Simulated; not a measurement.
H6AlP, singlet, at a GFN2-xTB geometry (such geometries of metal compounds can be far from the true shape), atoms displaced at random by about 0.03 Å a coordinate; the program with PBE0/def2-SVP, gradient.

Here is a job for the program.
Input:
```yaml
crystal:
  periodic: [false, false, false]
  atoms:
    - {symbol: Al, position_ang: [0.54434433, 1.04899366, 0.77546770]}
    - {symbol: H, position_ang: [1.55569154, -0.05354913, 1.26121776]}
    - {symbol: H, position_ang: [1.04600308, 1.95973890, -0.38597718]}
    - {symbol: H, position_ang: [-0.67579845, 1.47161219, 1.68355738]}
    - {symbol: P, position_ang: [-0.47206918, -0.80975578, -0.55400546]}
    - {symbol: H, position_ang: [0.57834722, -1.35316731, -1.30975669]}
    - {symbol: H, position_ang: [-1.45881114, -1.25451807, -1.55327263]}
    - {symbol: H, position_ang: [-0.64890274, -1.85994509, 0.20704344]}
basis:
  gaussian:
    orbitals: def2-SVP
hamiltonian:
  xc: pbe0
output: {forces: true}
```

Output, abridged:

```
Functional definition: PBE0
629 factors; integrals over basis functions are off by at most 9.9e-4 eV
mean field evaluation 1: about -15969.7780 eV, gradient 1.1e1 eV
mean field evaluation 2: about -15970.2560 eV, gradient 4.2e0 eV
mean field evaluation 4: about -15970.3384 eV, gradient 1.2e-1 eV
mean field evaluation 8: about -15970.4140 eV, gradient 3.5e-3 eV
mean field -15970.41404510 eV, -586.9018910221 hartree, gradient 4.8e-5 eV, S^2 0.000000; 0 other end points of the search recorded, 0 dependent functions left out
the calculation of the forces begins
reference -15970.41407386 eV, -586.9018920787 hartree; 17, 17 occupied and 49, 49 virtual orbitals, 629 factors
Total energy: -15970.41407386 eV, -586.9018920787 hartree
Atom 0 at     0.544344     1.048994     0.775468 Å, force    -0.325815     0.278719     0.059934 eV/Å
Atom 1 at     1.555692    -0.053549     1.261218 Å, force     0.223300    -0.368816     0.201273 eV/Å
Atom 2 at     1.046003     1.959739    -0.385977 Å, force     0.155787     0.398246    -0.372186 eV/Å
Atom 3 at    -0.675798     1.471612     1.683557 Å, force    -0.129502     0.098342     0.212404 eV/Å
Atom 4 at    -0.472069    -0.809756    -0.554005 Å, force    -0.326207     1.334845    -2.714211 eV/Å
Atom 5 at     0.578347    -1.353167    -1.309757 Å, force     0.457226    -0.058115    -0.087079 eV/Å
Atom 6 at    -1.458811    -1.254518    -1.553273 Å, force     0.332834     0.798508     0.687030 eV/Å
Atom 7 at    -0.648903    -1.859945     0.207043 Å, force    -0.387622    -2.481731     2.012835 eV/Å
Dipole moment:    -0.289998    -0.601922    -0.382280 e Å
```
